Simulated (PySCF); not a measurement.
Zn2H4O3

The system: Zn2H4O3, a small molecule; neutral, singlet. The structure, one conformer, was relaxed in the gas phase by PBE0-D3(BJ)/def2-SVP. No frequency run checks that it is a minimum.

SMILES: [OH][Zn-]1[OH+][ZnH-][OH+]1

```xyz
9

O     2.740   -0.716   -0.239
Zn    1.007   -0.262   -0.098
O    -0.196    0.943   -0.995
Zn   -1.817    0.605    0.012
O    -0.607   -0.623    0.903
H     3.003   -1.382    0.404
H    -0.030    1.551   -1.717
H    -3.289    1.064    0.075
H    -0.768   -1.203    1.648
```
(Å; atoms numbered from 1)

Shieldings: GIAO PBE0/pcSseg-2. Shifts are against computed references at the same level: H TMS (σ 31.24 ppm). Core levels by delta-SCF with SCAN, pcX-2 on the ionised atom and pcseg-1 elsewhere, spin-free X2C; from the vacuum level, for chosen atoms.

Problem. Give the NMR and core-level values of the distinct atoms.

Solution. 
| atoms | bonded to | σ (ppm) | δ (ppm) | core level (eV) |
| --- | --- | --- | --- | --- |
| O1 | 1 Zn + 1 H | 354.9 | - | 1s 536.86 |
| Zn2 | 3 O | 1592.0 | - | - |
| O3 | 2 Zn + 1 H | 323.9 | - | 1s 538.11 |
| Zn4 | 2 O + 1 H | 1690.4 | - | - |
| O5 | 2 Zn + 1 H | 320.9 | - | 1s 538.09 |
| H6 | 1 O | 31.78 | -0.54 | - |
| H7 | 1 O | 30.00 | 1.24 | - |
| H8 | 1 Zn | 27.32 | 3.93 | - |
| H9 | 1 O | 30.12 | 1.12 | - |

Values are those of this one static structure; atoms that internal rotation interchanges would show their mean in an NMR spectrum.

Problem. Which of O1, O3, O5 holds its core electrons tightest, and by how much against the loosest?

Solution. O3 (bonded to 2 Zn + 1 H), by 1.25 eV over O1 (bonded to 1 Zn + 1 H).

Problem. By CAM-B3LYP/def2-SVPD (TDDFT singlets, Tamm-Dancoff triplets, ionisation by delta-SCF), where does absorption start, and what does vertical ionisation take?

Solution. The lowest singlet lies at 5.76 eV (f 0.025), the strongest of the first 6 at 7.20 eV (f 0.171), the lowest triplet at 5.38 eV; vertical ionisation takes 10.52 eV.

The 3 runs behind this took 2.9 min in all, one thread each of AMD EPYC 7R43 64-Core on a shared host, launched as `OMP_NUM_THREADS=1 python cluster_run.py task.json out`.
